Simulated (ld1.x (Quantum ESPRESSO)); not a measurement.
# LDA (PZ) ultrasoft dataset for Zr (Z = 40), fully relativistic all-electron reference.

Input for ld1.x (Quantum ESPRESSO) 7.5:

```
&input
   title='Zr', zed=40., rel=2, dft='PZ', iswitch=3,
   config='[Kr] 4d2 5s2 5p0', rel_dist='average',
   nld=5, rlderiv=4.00, eminld=-2.0, emaxld=5.0, deld=0.02
 /
 &inputp
   pseudotype=3, tm=.true., lloc=-1, rcloc=3.00,
   nlcc=.true.,
   which_augfun='PSQ', rmatch_augfun_nc=.true.,
   file_pseudopw='Zr.UPF', file_wfcaegen='ae.wfc', file_wfcncgen='nc.wfc', file_beta='beta', file_chi='chi', file_wfcusgen='us.wfc'
 /
6
5S  1  0   2.00   0.00  2.95  3.70  0.0
5S  1  0   0.00   0.05  2.95  3.70  0.0
5P  2  1   0.00   0.00  3.00  3.50  0.0
5P  2  1   0.00   2.45  3.00  3.50  0.0
4D  3  2   2.00   0.00  2.20  2.55  0.0
4D  3  2   0.00   1.10  2.20  2.55  0.0
 &test
   configts(1)='4d2 5s2 5p0'
 /
```

Command:

```bash
ld1.x < Zr.in > Zr.out
```

Output (shortened: banner, matrices, multipoles, cross overlaps and the repeated all-electron block are left out):

```
Program LD1 v.7.5
     --------------------------- All-electron run ----------------------------

     Zr
     dirac relativistic calculation

     atomic number is 40.00
     dft =PZ   lsd =0 sic =0 latt =0  beta=0.20 tr2=1.0E-14
     Exchange-correlation= PZ
                           (   1   1   0   0   0   0   0)
     mesh =1225 r(mesh) = 100.59681 a.u. xmin = -7.00 dx = 0.01250
     1 Ry =  13.60569312 eV, c = 137.03599908

     n l j   nl                  e(Ry)          e(Ha)          e(eV)
     Spin orbit split results
     1 0 0.5 1S 1( 2.00)     -1307.6336      -653.8168    -17791.2621
     2 0 0.5 2S 1( 2.00)      -181.1946       -90.5973     -2465.2782
     2 1 0.5 2P 1( 2.00)      -165.9912       -82.9956     -2258.4247
     2 1 1.5 2P 1( 4.00)      -159.6919       -79.8459     -2172.7186
     3 0 0.5 3S 1( 2.00)       -29.6504       -14.8252      -403.4147
     3 1 0.5 3P 1( 2.00)       -23.9881       -11.9940      -326.3741
     3 1 1.5 3P 1( 4.00)       -22.9836       -11.4918      -312.7081
     4 0 0.5 4S 1( 2.00)        -4.0048        -2.0024       -54.4877
     4 1 0.5 4P 1( 2.00)        -2.4783        -1.2391       -33.7187
     4 1 1.5 4P 1( 4.00)        -2.3456        -1.1728       -31.9138
     3 2 1.5 3D 1( 4.00)       -12.9599        -6.4800      -176.3286
     3 2 2.5 3D 1( 6.00)       -12.7762        -6.3881      -173.8297
     4 2 1.5 4D 1( 0.80)        -0.2804        -0.1402        -3.8154
     4 2 2.5 4D 1( 1.20)        -0.2709        -0.1354        -3.6858
     5 0 0.5 5S 1( 2.00)        -0.3377        -0.1689        -4.5948
     5 1 0.5 5P 1( 0.00)        -0.1193        -0.0596        -1.6227
     5 1 1.5 5P 1( 0.00)        -0.1115        -0.0558        -1.5172
     Averaged results
     1 0     1S 1( 2.00)     -1307.6336      -653.8168    -17791.2621
     2 0     2S 1( 2.00)      -181.1946       -90.5973     -2465.2782
     2 1     2P 1( 6.00)      -161.7916       -80.8958     -2201.2873
     3 0     3S 1( 2.00)       -29.6504       -14.8252      -403.4147
     3 1     3P 1( 6.00)       -23.3184       -11.6592      -317.2634
     4 0     4S 1( 2.00)        -4.0048        -2.0024       -54.4877
     4 1     4P 1( 6.00)        -2.3898        -1.1949       -32.5154
     3 2     3D 1(10.00)       -12.8497        -6.4249      -174.8292
     4 2     4D 1( 2.00)        -0.2747        -0.1374        -3.7376
     5 0     5S 1( 2.00)        -0.3377        -0.1689        -4.5948
     5 1     5P 1( 0.00)        -0.1141        -0.0570        -1.5523

     final scf error:  6.3E-15 reached in  39 iterations

     Etot =   -7190.041403 Ry,   -3595.020702 Ha,  -97825.496873 eV

     Ekin =    7428.157648 Ry,    3714.078824 Ha,  101065.233433 eV
     Encl =  -17360.037618 Ry,   -8680.018809 Ha, -236195.344432 eV
     Eh   =    2962.011889 Ry,    1481.005945 Ha,   40300.224791 eV
     Exc  =    -220.173323 Ry,    -110.086661 Ha,   -2995.610665 eV

     normalization and overlap integrals

     s(1S/1S) =  1.000000  <r> =   0.0371  <r2> =    0.0019  r(max) =   0.0241
     s(2S/2S) =  1.000000  <r> =   0.1625  <r2> =    0.0312  r(max) =   0.1368
     s(2P/2P) =  1.000000  <r> =   0.1387  <r2> =    0.0236  r(max) =   0.1066
     s(2P/2P) =  1.000000  <r> =   0.1431  <r2> =    0.0250  r(max) =   0.1107
     s(3S/3S) =  1.000000  <r> =   0.4592  <r2> =    0.2420  r(max) =   0.4111
     s(3P/3P) =  1.000000  <r> =   0.4555  <r2> =    0.2422  r(max) =   0.3960
     s(3P/3P) =  1.000000  <r> =   0.4661  <r2> =    0.2533  r(max) =   0.4060
     s(4S/4S) =  1.000000  <r> =   1.2118  <r2> =    1.6679  r(max) =   1.0764
     s(4P/4P) =  1.000000  <r> =   1.3475  <r2> =    2.0880  r(max) =   1.1602
     s(4P/4P) =  1.000000  <r> =   1.3796  <r2> =    2.1893  r(max) =   1.1896
     s(3D/3D) =  1.000000  <r> =   0.4507  <r2> =    0.2460  r(max) =   0.3451
     s(3D/3D) =  1.000000  <r> =   0.4543  <r2> =    0.2498  r(max) =   0.3495
     s(4D/4D) =  1.000000  <r> =   2.2799  <r2> =    6.5047  r(max) =   1.6058
     s(4D/4D) =  1.000000  <r> =   2.3087  <r2> =    6.6770  r(max) =   1.6260
     s(5S/5S) =  1.000000  <r> =   3.6942  <r2> =   15.5917  r(max) =   3.1147
     s(5P/5P) =  1.000000  <r> =   4.9805  <r2> =   28.7733  r(max) =   4.0496
     s(5P/5P) =  1.000000  <r> =   5.1082  <r2> =   30.2670  r(max) =   4.1521

     ------------------------ End of All-electron run ------------------------

     --------------------- Generating US pseudopotential ---------------------

      Generating local potential from pseudized AE potential:
      Matching radius rcloc =   3.0000

      Local pseudo, rcloc= 2.963 Estimated cut-off energy=     2.78 Ry

      Computing core charge for nlcc:

       r > 1.99 : true rho core
       r < 1.99 : rho core = a sin(br)/r    a=   2.34  b=   1.35

      Integrated core pseudo-charge :   4.44

     Fully relativistic calculation: |psi|^2

     Wfc 5S LC norm =  0.99997138 SC norm =  0.00002759 missing  0.00000103

     Wfc 5P LC norm =  0.99998462 SC norm =  0.00001529 missing  0.00000009

     Wfc 5P LC norm =  0.99998536 SC norm =  0.00001262 missing  0.00000202

     Wfc 4D LC norm =  0.99992185 SC norm =  0.00007814 missing  0.00000001

     Wfc 4D LC norm =  0.99992352 SC norm =  0.00007582 missing  0.00000066
      Wfc-us  5S rcutus= 3.710  Estimated cut-off energy=     3.43 Ry
      Wfc-us  5S rcutus= 3.710  Estimated cut-off energy=     4.36 Ry
      Wfc-us  5P rcutus= 3.529  Estimated cut-off energy=     5.84 Ry
      Wfc-us  5P rcutus= 3.529  Estimated cut-off energy=     5.81 Ry
      Wfc-us  5P rcutus= 3.529  Estimated cut-off energy=    12.25 Ry
      Wfc-us  5P rcutus= 3.529  Estimated cut-off energy=    12.07 Ry
      Wfc-us  4D rcutus= 2.550  Estimated cut-off energy=    17.70 Ry
      Wfc-us  4D rcutus= 2.550  Estimated cut-off energy=    17.68 Ry
      Wfc-us  4D rcutus= 2.550  Estimated cut-off energy=    31.06 Ry
      Wfc-us  4D rcutus= 2.550  Estimated cut-off energy=    30.91 Ry

      Problem with multipole  9  2:  9  2 l3=  2      0.0000383
      Problem with multipole  9  2:  9  2 l3=  4      0.0001837
      Problem with multipole  9  2: 10  2 l3=  4     -0.0000194

     Q pseudized with Bessel functions
     Expected ecutrho=     247.7279 due to l1=  2   l2=  2

     ------------------- End of pseudopotential generation -------------------

     Computing logarithmic derivative in   4.02446
     Computing logarithmic derivative in   4.02446
     Computing the partial wave expansion
     R is outside the sphere for l=    0 j= 0.50
     R is outside the sphere for l=    0 j= 0.50
     R is outside the sphere for l=    1 j= 0.50
     R is outside the sphere for l=    1 j= 0.50
     R is outside the sphere for l=    1 j= 1.50
     R is outside the sphere for l=    1 j= 1.50
     R is outside the sphere for l=    2 j= 1.50
     R is outside the sphere for l=    2 j= 1.50
     R is outside the sphere for l=    2 j= 2.50
     R is outside the sphere for l=    2 j= 2.50

     ---------------------- Testing the pseudopotential ----------------------

     Zr
     dirac relativistic calculation

     atomic number is 40.00   valence charge is  4.00
     dft =PZ   lsd =0 sic =0 latt =0  beta=0.20 tr2=1.0E-14
     mesh =1225 r(mesh) = 100.59681 xmin = -7.00 dx = 0.01250

     n l  j  nl             e AE (Ry)       e PS (Ry)    De AE-PS (Ry)
     3 2 1.5 4D   1( 0.80)       -0.28043       -0.28043       -0.00000
     3 2 2.5 4D   1( 1.20)       -0.27090       -0.27090        0.00000
     1 0 0.5 5S   1( 2.00)       -0.33771       -0.33771        0.00000
     2 1 0.5 5P   1( 0.00)       -0.11926       -0.11926       -0.00000
     2 1 1.5 5P   1( 0.00)       -0.11151       -0.11151        0.00000

     eps = 9.2E-17  iter =  3

     Etot =   -7190.041403 Ry,   -3595.020702 Ha,  -97825.496873 eV
     Etotps =    -9.331458 Ry,      -4.665729 Ha,    -126.960956 eV

     Ekin =       3.898912 Ry,       1.949456 Ha,      53.047399 eV
     Encl =     -12.654941 Ry,      -6.327471 Ha,    -172.179248 eV
     Ehrt =       4.918297 Ry,       2.459149 Ha,      66.916843 eV
     Ecxc =      -5.890353 Ry,      -2.945176 Ha,     -80.142335 eV
     (Ecc =      -3.468939 Ry,      -1.734469 Ha,     -47.197317 eV)
     Epseu=       0.396627 Ry,       0.198314 Ha,       5.396385 eV

     ---------------------- End of pseudopotential test ----------------------
```

Generation and configuration tests took about 2.7 s on one core of a shared server CPU.
